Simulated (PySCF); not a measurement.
A series of substituents X on one scaffold: SiH2(OH)-X. All species are isolated molecules in the gas phase. One relaxed conformer stands for each flexible species; it need not be the lowest. Strings in code marks are SMILES.

Method: PBE-D3(BJ)/def2-TZVP // PBE0-D4/def2-TZVP run with PySCF 2.14.0. All candidates: neutral, multiplicity 1. Excitations are Tamm–Dancoff values on a coarser integration grid. The basis has no diffuse functions, so Rydberg states are missing or too high.

The LUMO is -2.10 eV, the T1 excitation (TDA) is 5.72 eV and the S1 excitation (TDA) comes out as 6.13 eV.

Identify which member has these values.
A) `C[SiH2]O` (C–Si–O–H torsion 70°)
B) `N#C[SiH2]O`
C) `[C-]#[N+][SiH2]O`
D) `O[SiH2]C=S` (H–O–Si–C torsion 0°, O–Si–C–S torsion 0°)

B, `N#C[SiH2]O`. The others give `O[SiH2]C=S` (H–O–Si–C torsion 0°, O–Si–C–S torsion 0°): -3.93 eV, 1.44 eV, 2.04 eV; `[C-]#[N+][SiH2]O`: -1.74 eV, 4.90 eV, 6.09 eV; `C[SiH2]O` (C–Si–O–H torsion 70°): -0.39 eV, 6.36 eV, 6.67 eV
